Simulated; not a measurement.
Reactions of C3H9FOSSn, SMILES `C[O][Sn]([CH3])([F])[S]C`.

Computed with an electronic-structure code on PBE0-D4/def2-TZVP structures; ΔE is electronic, products minus reactants. CCSD(T)/CBS is the MP2 limit (def2-TZVPP, def2-QZVPP) plus CCSD(T) − MP2 in def2-TZVPP, frozen cores. This one scheme is used for every species, atoms too. DFT in def2-TZVPP. No spin–orbit coupling; open shells (•) take unrestricted orbitals. Spin–orbit coupling would lower the free atoms: a little for C, F, O, S; strongly for Sn. def2 core potentials past Kr. For Sn outer-core shells are correlated without core-valence functions, so the limit isn't a true one: a few kJ/mol of doubt a bond, and 10 to 20 or more in all where bonds break to atoms. Each species was taken in one conformer, which may not be the lowest.

| reaction | r2SCAN-D4 (kJ/mol) | CCSD/CBS(def2) (kJ/mol) | HF/CBS(def2) (kJ/mol) |
| --- | --- | --- | --- |
| `C[O][Sn]([CH3])([F])[S]C` → `COC` + `C[S][Sn][F]` | 59 | 71 | 43 |
| `C[O][Sn]([CH3])([F])[S]C` + `[OH][AlH][SH]` → `C[O][AlH][SH]` + `C[O][Sn]([CH3])([F])[SH]` | 38 | 42 | 23 |
| `C[O][Sn]([CH3])([F])[S]C` → `CF` + `C[O][Sn][S]C` | 130 | 139 | 116 |
| `C[O][Sn]([CH3])([F])[S]C` → `C[O][Sn][F]` + `CSC` | 50 | 55 | 35 |
| `C[O][Sn]([CH3])([F])[S]C` + H₂S → `C[O][Sn]([CH3])([F])[SH]` + CH₃SH | -6 | -4 | -13 |
| `C[O][Sn]([CH3])([F])[S]C` → `[CH2]` (triplet) + `C[O][Sn]([CH3])([F])[SH]` | 394 | 406 | 265 |
| `C[O][Sn]([CH3])([F])[S]C` + `C[SiH](C)C` → `C[O][Sn]([CH3])([F])[Si](C)(C)C` + CH₃SH | 29 | 31 | 46 |
| `C[O][Sn]([CH3])([F])[S]C` → 3 C• + F• + 9 H• + O• + S• + Sn• | 5813 | 5738 | 4180 |
| `C[O][Sn]([CH3])([F])[S]C` + `Sc1ccccc1` → `CSc1ccccc1` + `C[O][Sn]([CH3])([F])[SH]` | -19 | -15 | -16 |

Task: Give the CCSD(T)/CBS values in the same order. (Estimate.)

Result: the program gave: 76, 44, 142, 60, -2, 419, 31, 5832, -15 kJ/mol.

Largest T1 diagnostic: 0.017, for `C[O][Sn][F]`.

Wall-clock times of runs on species here (3 to 24 atoms): PBE0-D4/def2-TZVPP single point (17 runs), 0.25 to 9 s each on 2 to 6 threads, plus one NVIDIA H100 GPU for 5 of the runs; PBE0-D4/def2-TZVP vibrational analysis (13 runs), 1.9 s to 4.2 min each on 2 to 4 threads, plus one NVIDIA H100 GPU for 2 of the runs. They ran on various AMD EPYC, Arm Neoverse and Intel Xeon processors (where recorded). Some hosts and some GPUs were shared with other jobs. The program was a development build.
